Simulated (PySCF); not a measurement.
Job file and geometry (Å, from GFN2-xTB) of an NMR shielding run on C$_{5}$H$_{9}$BClN, GIAO PBE0/pcSseg-1 NMR shielding, non-relativistic, gas phase (PySCF); density fitting, a coarse starting grid and PySCF grid level 2 are the driver's defaults:

```
$ OMP_NUM_THREADS=1 python probes_run.py task.json out

{"job": {"kind": "nmr", "xc": "PBE0", "basis": "pcSseg-1"}, "charge": 0, "multiplicity": 1}
C     -1.932459     0.548102    -2.924859
C     -1.622607     1.052134    -1.507219
C     -0.562884     2.032558    -1.579334
N      0.285691     2.794774    -1.662107
B     -1.117965    -0.013984    -0.438395
C     -0.586698    -1.415422    -0.908428
C     -0.096899    -2.329135     0.203205
Cl     0.494014    -3.886373    -0.462236
H     -2.743704    -0.175251    -2.890529
H     -2.232734     1.373537    -3.567810
H     -1.059437     0.073838    -3.365674
H     -2.497933     1.590849    -1.122325
H     -1.115343     0.293245     0.691465
H      0.231758    -1.264616    -1.620768
H     -1.357615    -1.941419    -1.480434
H     -0.895868    -2.576661     0.900813
H      0.739263    -1.887987     0.744195
```

Question: Write the output of this run.

Answer: 
```
coarse grid: 14784 points
cycle   1  E = -735.0758916480  dE =  7.866e-01  |g| = 5.008e-01  |ddm| = 3.627e+00
cycle   2  E = -734.9601219389  dE =  1.158e-01  |g| = 9.001e-01  |ddm| = 1.186e+00
cycle   3  E = -735.1341828647  dE = -1.741e-01  |g| = 1.740e-01  |ddm| = 7.574e-01
cycle   4  E = -735.1407991293  dE = -6.616e-03  |g| = 4.257e-02  |ddm| = 1.495e-01
cycle   5  E = -735.1411863640  dE = -3.872e-04  |g| = 1.065e-02  |ddm| = 4.197e-02
cycle   6  E = -735.1412133651  dE = -2.700e-05  |g| = 2.245e-03  |ddm| = 1.103e-02
cycle   7  E = -735.1412143752  dE = -1.010e-06  |g| = 1.022e-03  |ddm| = 2.991e-03
final grid: 138336 points
cycle   8  E = -735.1852817814  dE = -4.417e-05  |g| = 8.784e-03  |ddm| = 2.916e-02
cycle   9  E = -735.1852747100  dE =  7.071e-06  |g| = 1.013e-02  |ddm| = 1.560e-02
cycle  10  E = -735.1853006441  dE = -2.593e-05  |g| = 1.440e-03  |ddm| = 8.980e-03
cycle  11  E = -735.1853010041  dE = -3.600e-07  |g| = 6.436e-04  |ddm| = 1.560e-03
cycle  12  E = -735.1853010856  dE = -8.148e-08  |g| = 1.553e-04  |ddm| = 4.845e-04
cycle  13  E = -735.1853010909  dE = -5.281e-09  |g| = 4.021e-05  |ddm| = 1.470e-04
cycle  14  E = -735.1853010913  dE = -3.793e-10  |g| = 7.789e-06  |ddm| = 3.598e-05
converged SCF energy = -735.1853010913

GIAO shielding tensors (ppm)
atom      isotropic    diamagn.    paramagn.     s11        s22        s33       span
  0 C      170.808     243.700     -72.892    161.749    165.955    184.719     22.970
  1 C      165.506     253.412     -87.906    143.578    165.034    187.906     44.328
  2 C       66.325     263.738    -197.413    -55.546    -39.009    293.531    349.077
  3 N      -36.706     341.428    -378.134   -209.656   -195.873    295.411    505.066
  4 B       15.425     192.268    -176.843    -55.492    -14.903    116.669    172.161
  5 C      148.407     255.566    -107.159    123.923    149.085    172.213     48.290
  6 C      136.537     243.861    -107.324    101.011    133.998    174.600     73.589
  7 Cl     824.838    1144.484    -319.646    616.260    778.887   1079.366    463.106
  8 H       30.620      27.758       2.862     26.284     28.509     37.068     10.784
  9 H       30.015      25.399       4.616     25.241     28.203     36.600     11.359
 10 H       30.123      28.578       1.545     26.388     29.530     34.451      8.062
 11 H       28.864      29.859      -0.995     24.178     27.580     34.833     10.656
 12 H       24.334      32.406      -8.072     18.532     26.223     28.248      9.716
 13 H       29.640      33.024      -3.384     24.450     30.471     33.999      9.549
 14 H       29.813      31.497      -1.684     24.060     30.999     34.379     10.319
 15 H       27.762      28.952      -1.189     21.772     27.648     33.867     12.095
 16 H       27.702      30.095      -2.393     21.759     27.543     33.806     12.047
```

Size and cost of the density-fitted run: 188 basis functions, 58 s wall time on 1 thread of an Arm Neoverse N1, shared host; peak memory 0.85 GiB.
